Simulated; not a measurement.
Born–Oppenheimer molecular dynamics of ClH5N2Si (9 atoms, charge 0, multiplicity 1). It starts from a relaxed structure.

Level of theory: RKS PBE-D4/def2-SVP.

```yaml
ensemble: NVT, Langevin thermostat
time_step: 0.5 fs
steps_asked: 150
set_temperature: 300 K
friction: 0.02 /fs
seed: 117239
```

Frames 5 fs apart, positions in Å, forces in eV/Å.

Velocities at 5.0 fs (Å/ps):

```
Si 1.66 1.54 2.19
H 2.04 10.30 8.73
Cl 3.41 -0.92 -2.00
N -0.85 -1.60 0.39
H 10.69 -13.25 -6.56
H 1.87 18.29 4.24
N -7.12 3.95 0.85
H -0.28 25.98 -17.32
H 1.43 10.89 14.82
```

```xyz
9
Properties=species:S:1:pos:R:3:forces:R:3 time_fs=5.0 energy_less_start_eV=0.056 T=181
Si -0.103 0.009 0.002 0.14 -0.55 -0.73
H -0.110 -0.043 1.468 0.03 -0.14 0.62
Cl 1.942 0.104 -0.544 -0.17 -0.06 0.10
N -0.786 1.358 -0.792 0.91 1.30 -0.35
H -1.778 1.502 -0.731 -0.85 0.08 0.04
H -0.287 2.274 -0.846 -0.35 -0.91 0.05
N -1.032 -1.357 -0.556 0.29 -0.23 0.45
H -0.923 -2.264 -0.076 -0.03 0.34 -0.02
H -1.117 -1.535 -1.558 0.02 0.17 -0.16
9
Properties=species:S:1:pos:R:3:forces:R:3 time_fs=10.0 energy_less_start_eV=0.104 T=232
Si -0.101 0.018 0.006 0.42 -0.57 0.25
H -0.083 -0.015 1.537 0.00 -0.15 -0.47
Cl 1.962 0.096 -0.555 -0.45 -0.09 0.18
N -0.780 1.355 -0.796 -2.03 -0.69 -0.18
H -1.827 1.432 -0.753 1.11 0.07 -0.07
H -0.322 2.234 -0.796 0.61 1.38 -0.06
N -1.070 -1.322 -0.551 0.52 -0.44 0.60
H -0.885 -2.227 -0.069 -0.24 0.48 -0.40
H -1.144 -1.461 -1.567 0.06 0.00 0.16
9
Properties=species:S:1:pos:R:3:forces:R:3 time_fs=15.0 energy_less_start_eV=0.160 T=177
Si -0.099 0.027 0.007 0.78 -0.42 0.01
H -0.044 0.002 1.519 -0.03 -0.15 -0.20
Cl 1.978 0.084 -0.567 -0.65 -0.12 0.21
N -0.781 1.357 -0.805 1.88 1.48 -0.18
H -1.772 1.368 -0.747 -1.46 0.48 -0.01
H -0.299 2.292 -0.751 -0.85 -1.05 -0.14
N -1.105 -1.287 -0.533 0.54 0.48 1.05
H -0.891 -2.160 -0.055 -0.18 -0.47 -0.09
H -1.193 -1.397 -1.532 -0.03 -0.23 -0.65
9
Properties=species:S:1:pos:R:3:forces:R:3 time_fs=20.0 energy_less_start_eV=0.172 T=203
Si -0.085 0.030 0.005 0.37 0.32 -1.03
H -0.030 0.062 1.465 0.03 -0.23 0.74
Cl 1.990 0.073 -0.576 -0.69 -0.14 0.19
N -0.771 1.378 -0.818 -2.18 -0.73 -0.10
H -1.832 1.450 -0.758 1.55 -0.11 -0.07
H -0.362 2.277 -0.716 0.62 1.31 0.04
N -1.133 -1.252 -0.512 0.57 -1.00 0.04
H -0.908 -2.171 -0.070 -0.34 0.50 -0.37
H -1.218 -1.384 -1.540 0.07 0.09 0.57
9
Properties=species:S:1:pos:R:3:forces:R:3 time_fs=25.0 energy_less_start_eV=0.225 T=160
Si -0.063 0.027 -0.007 -0.16 1.01 0.41
H 0.002 0.079 1.559 -0.05 -0.25 -0.97
Cl 1.999 0.067 -0.580 -0.61 -0.16 0.12
N -0.772 1.401 -0.840 2.59 1.03 0.49
H -1.755 1.517 -0.816 -1.64 0.00 0.13
H -0.322 2.349 -0.671 -0.49 -1.32 -0.34
N -1.144 -1.240 -0.494 0.42 0.06 0.38
H -0.955 -2.165 -0.135 0.07 -0.65 0.62
H -1.260 -1.383 -1.488 -0.12 0.28 -0.83
9
Properties=species:S:1:pos:R:3:forces:R:3 time_fs=30.0 energy_less_start_eV=0.201 T=219
Si -0.049 0.028 -0.024 -0.54 0.81 -0.59
H 0.062 -0.002 1.465 -0.09 -0.03 0.12
Cl 2.003 0.063 -0.587 -0.42 -0.11 -0.03
N -0.752 1.433 -0.865 -1.43 -1.65 0.34
H -1.812 1.546 -0.845 1.59 -0.26 0.13
H -0.311 2.299 -0.645 0.53 1.23 0.09
N -1.144 -1.242 -0.482 0.24 -1.21 -0.83
H -1.019 -2.221 -0.117 -0.05 1.05 -0.21
H -1.333 -1.323 -1.515 0.18 0.16 0.99
9
Properties=species:S:1:pos:R:3:forces:R:3 time_fs=35.0 energy_less_start_eV=0.212 T=177
Si -0.052 0.028 -0.045 -0.56 0.38 -1.14
H 0.111 -0.102 1.394 -0.13 0.11 0.91
Cl 2.000 0.058 -0.591 -0.32 -0.10 -0.16
N -0.729 1.459 -0.878 1.59 -0.55 0.83
H -1.727 1.561 -0.823 -0.98 0.04 0.13
H -0.285 2.355 -0.604 -0.14 -0.40 -0.30
N -1.154 -1.262 -0.493 0.68 1.82 0.07
H -1.060 -2.186 -0.122 0.14 -0.96 0.31
H -1.374 -1.241 -1.479 -0.27 -0.34 -0.66
9
Properties=species:S:1:pos:R:3:forces:R:3 time_fs=40.0 energy_less_start_eV=0.240 T=155
Si -0.051 0.035 -0.066 -0.28 -0.07 0.33
H 0.151 -0.125 1.450 -0.39 0.25 -0.48
Cl 1.992 0.050 -0.600 -0.11 -0.10 -0.25
N -0.690 1.486 -0.886 -1.10 -1.68 0.64
H -1.738 1.555 -0.790 1.09 0.14 -0.05
H -0.240 2.350 -0.613 0.20 0.59 0.04
N -1.152 -1.267 -0.505 0.41 -0.06 -0.43
H -1.082 -2.248 -0.125 0.04 1.25 -0.48
H -1.421 -1.247 -1.513 0.13 -0.33 0.68
9
Properties=species:S:1:pos:R:3:forces:R:3 time_fs=45.0 energy_less_start_eV=0.183 T=246
Si -0.042 0.042 -0.083 -0.31 -0.12 -0.39
H 0.124 -0.109 1.381 -0.22 0.15 0.40
Cl 1.990 0.039 -0.617 0.10 -0.16 -0.26
N -0.646 1.495 -0.889 0.49 -0.68 0.63
H -1.659 1.549 -0.798 -0.34 0.39 0.00
H -0.178 2.391 -0.661 -0.32 -0.49 -0.17
N -1.150 -1.263 -0.514 0.59 1.77 0.00
H -1.036 -2.197 -0.171 0.24 -0.83 0.57
H -1.432 -1.299 -1.481 -0.22 -0.03 -0.78
9
Properties=species:S:1:pos:R:3:forces:R:3 time_fs=50.0 energy_less_start_eV=0.153 T=327
Si -0.033 0.045 -0.100 0.19 -0.12 0.50
H 0.046 -0.106 1.406 -0.05 0.17 -0.17
Cl 1.992 0.025 -0.636 0.22 -0.24 -0.15
N -0.582 1.489 -0.887 -0.75 -0.67 0.18
H -1.601 1.546 -0.787 -0.13 0.37 -0.13
H -0.149 2.400 -0.749 0.21 0.06 0.06
N -1.143 -1.237 -0.520 0.55 -0.67 0.09
H -0.918 -2.195 -0.140 -0.30 1.14 -0.34
H -1.433 -1.324 -1.500 0.06 -0.04 -0.05
9
Properties=species:S:1:pos:R:3:forces:R:3 time_fs=55.0 energy_less_start_eV=0.216 T=355
Si -0.021 0.044 -0.125 0.20 -0.01 1.67
H -0.059 -0.069 1.444 0.25 0.13 -0.93
Cl 1.999 0.004 -0.651 0.30 -0.31 -0.04
N -0.524 1.478 -0.893 -1.68 0.49 -0.29
H -1.551 1.628 -0.850 0.46 -0.05 -0.09
H -0.076 2.386 -0.800 0.43 0.02 0.04
N -1.131 -1.215 -0.523 0.09 0.84 -0.28
H -0.852 -2.081 -0.102 0.01 -1.04 0.50
H -1.419 -1.374 -1.480 -0.06 -0.08 -0.59
9
Properties=species:S:1:pos:R:3:forces:R:3 time_fs=60.0 energy_less_start_eV=0.192 T=297
Si -0.008 0.046 -0.138 0.54 0.52 0.67
H -0.090 -0.003 1.353 0.35 -0.04 0.23
Cl 2.023 -0.016 -0.661 0.17 -0.27 0.05
N -0.490 1.479 -0.905 -0.49 0.59 -0.47
H -1.480 1.706 -0.943 -0.31 0.09 0.02
H 0.072 2.327 -0.870 0.20 0.02 -0.05
N -1.096 -1.198 -0.527 -0.19 -2.18 -0.41
H -0.824 -2.094 -0.024 -0.64 1.05 -0.63
H -1.401 -1.432 -1.496 0.37 0.22 0.59
```

Of the whole run (75 fs, mean temperature of the second half 282 K): A run of 0.075 ps of so small a system gives no equilibrium averages.

Run time: 5 min on 1 thread of AMD EPYC 7B13 (Zen 3) (shared host), peak memory 0.14 GiB.
